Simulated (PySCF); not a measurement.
This PySCF input asks for the NMR shieldings of SMILES O=CCS[SiH2][SiH2][SiH3], C₂H₁₀OSSi₃; the geometry comes from GFN2-xTB.

```python
import basis_set_exchange as bse
import numpy as np
from pyscf import gto, dft
from pyscf.prop import nmr

atoms = """
O     3.010981    1.445309    0.821094
C     3.307291    0.292461    0.992651
C     3.051578   -0.797836    0.011796
S     1.451964   -1.445219    0.627377
Si    0.097967    0.151145    0.031647
Si   -2.043679   -0.704519    0.268697
Si   -3.675645    0.859785   -0.221996
H     3.706067   -0.067326    1.958528
H     2.929137   -0.440716   -1.009044
H     3.764012   -1.615776    0.073224
H     0.540389    0.442874   -1.333183
H     0.438900    1.296048    0.868027
H    -2.214544   -1.228123    1.632296
H    -2.198451   -1.896974   -0.579294
H    -5.034485    0.337657   -0.082786
H    -3.555717    1.353286   -1.595717
H    -3.582762    2.029953    0.652843
"""
names = dict.fromkeys(["O", "C", "S", "Si", "H"], "pcSseg-1")
basis = {el: gto.basis.parse(bse.get_basis(n, elements=[el], fmt="nwchem")) for el, n in names.items()}
mol = gto.M(atom=atoms, basis=basis, charge=0, verbose=0)
mf = dft.RKS(mol, xc="PBE0")
mf.grids.level = 2
mf.grids.alignment = dft.numint.BLKSIZE   # the property module wants whole blocks of grid points
mf.conv_tol = 1e-9
mf.kernel()

calc = nmr.RKS(mf)   # GIAO
C = mf.mo_coeff
Co = C[:, mf.mo_occ > 0]
resp = mf.gen_response(singlet=True, hermi=2)
def vind(x):   # induced exchange potential for any number of trial vectors
    d = np.einsum("pi,xij,qj->xpq", C, 2 * x.reshape(-1, C.shape[1], Co.shape[1]), Co, optimize=True)
    return np.einsum("xpq,pi,qj->xij", resp(d - d.transpose(0, 2, 1)), C, Co, optimize=True).ravel()
mo1, _ = nmr.rhf.solve_mo1(calc, with_cphf=vind)
sigma = calc.kernel(mo1)
for i, s in enumerate(sigma):   # ppm
    print("%2d %-2s %9.2f" % (i, mol.atom_pure_symbol(i), np.trace(s) / 3))
```

**Question.** What are the results?

**Answer.** 
```
 0 O    -286.70
 1 C       1.79
 2 C     142.44
 3 S     696.82
 4 Si    393.84
 5 Si    477.37
 6 Si    467.22
 7 H      22.54
 8 H      29.07
 9 H      28.37
10 H      27.40
11 H      27.32
12 H      28.26
13 H      28.15
14 H      28.13
15 H      28.26
16 H      28.24
```

These numbers come from an equivalent density-fitted implementation of the same equations, which agrees with the script to about 0.01 ppm for H and up to a few tenths of a ppm for heavy atoms, so last digits may differ.

**Question.** Turn these shieldings into chemical shifts. Scale: H2O for ¹⁷O (336.08 ppm); TMS for ¹³C (186.93 ppm), ²⁹Si (349.16 ppm), ¹H (31.72 ppm); ³³S (503.73 ppm) vs CS2 (reference shieldings calculated alike).

**Answer.** Averaging equivalent atoms: O 0: 622.8; C 1: 185.1; C 2: 44.5; S 3: -193; Si 4: -44.7; Si 6: -118.1; Si 5: -128.2; H 7: 9.17; H 10/11: 4.36; H 12/13: 3.51; H 14/15/16: 3.51; H 8/9: 3.00 ppm. Unscaled 17O shifts of doubly bonded oxygen tend to come out too high, by tens of ppm or more. Experimental scales use liquid or dissolved standards, which lie at an offset from isolated H2O (liquid H2O: subtract about 36 ppm).

Size and cost of the density-fitted run: 197 basis functions, 62 s wall time on 1 thread of an Arm Neoverse N1, shared host; peak memory 0.88 GiB.
